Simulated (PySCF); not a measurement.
Mean polarisability (bohr³) of eight halogen compounds: PBE beside CAM-B3LYP, computed with PySCF for isolated molecules in the bases named; differences from unrounded values. The eight are the first of their class met in an unordered collection, after screening for sound electronic states; none was chosen by its value. Each molecule has one DFT geometry for both levels.

```tsv
molecule	basis	CAM-B3LYP	PBE	difference
C4H4F2, SMILES F/C(C=C)=C\F	def2-TZVP	53.4	55.2	1.8
C4H2ClF, SMILES F/C(Cl)=C\C#C	def2-TZVP	62.0	64.7	2.7
chlorocyclobutane (C4H7Cl), SMILES ClC1CCC1	def2-TZVP	58.0	60.1	2.2
2-bromo-1,1-difluoroethane (C2H3BrF2), SMILES FC(F)CBr	def2-TZVP	44.2	46.0	1.9
1,3-dibromopropa-1,2-diene (C3H2Br2), SMILES BrC=C=CBr	def2-TZVP	81.4	85.6	4.2
3-bromobuta-1,2-diene (C₄H₅Br), SMILES C(C)(Br)=C=C	def2-TZVP	72.0	74.4	2.4
(1Z)-1-chloro-2-fluorobuta-1,3-diene (C4H4ClF), SMILES C(/C(F)=C/Cl)=C	def2-TZVP	67.2	70.0	2.8
(1S)-1-bromo-1-chloroethane (C2H4BrCl), SMILES Cl[C@H](C)Br	def2-TZVP	56.0	58.2	2.2
```

PBE lies below CAM-B3LYP in 0 and above it in 8 of the eight; the mean signed difference is 2.5 and the largest 4.2 bohr³.
